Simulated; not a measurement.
Effect of the nuclear size on neutral radon, [Rn]. Calculated with a radial shooting solver on a logarithmic mesh with Libxc functionals: Dirac Kohn-Sham, relativistic LDA (MacDonald-Vosko exchange, VWN5 correlation), spin-unpolarised, spherical densities, finite nucleus; Fermi nuclear charge, rms radius 5.6915 fm. The rms radius is varied about that value; shifts are against it.

| rms radius (fm) | total energy shift (eV) | density at nucleus (e/bohr^3) | 1s1/2 shift (meV) | 2s1/2 shift (meV) | 5p1/2 shift (meV) | 6s1/2 shift (meV) | 6p1/2 shift (meV) | 6p3/2 shift (meV) | 7s1/2 (empty) shift (meV) |
|---|---|---|---|---|---|---|---|---|---|
| 4.9175 | -50.5 | 3.969e+06 | -19800 | -3130 | -0.193 | -6.52 | 0.156 | 0.439 | -0.509 |
| 5.4069 | -19.0 | 3.791e+06 | -7450 | -1180 | -0.074 | -2.45 | 0.059 | 0.165 | -0.192 |
| 5.6915 | 0 | 3.698e+06 | 0.000 | 0.000 | 0.000 | 0.000 | 0.000 | 0.000 | 0.000 |
| 6.107 | 28.7 | 3.574e+06 | 11200 | 1780 | 0.115 | 3.70 | -0.088 | -0.249 | 0.289 |
| 6.4314 | 51.8 | 3.485e+06 | 20300 | 3210 | 0.211 | 6.67 | -0.159 | -0.451 | 0.521 |

Slopes of the eigenvalues against <r^2> in GHz/fm^2, as finite differences over the two radii next to the reference (eigenvalue slopes, not the field-shift constants of lines): 1s1/2 561000, 2s1/2 88600, 5p1/2 5.68, 6s1/2 184, 6p1/2 -4.40, 6p3/2 -12.4, 7s1/2 (empty) 14.4.

Run times: 5 timed runs behind this took 0.19 to 0.2 s of wall time each (median 0.2 s), on one thread (processor not recorded).
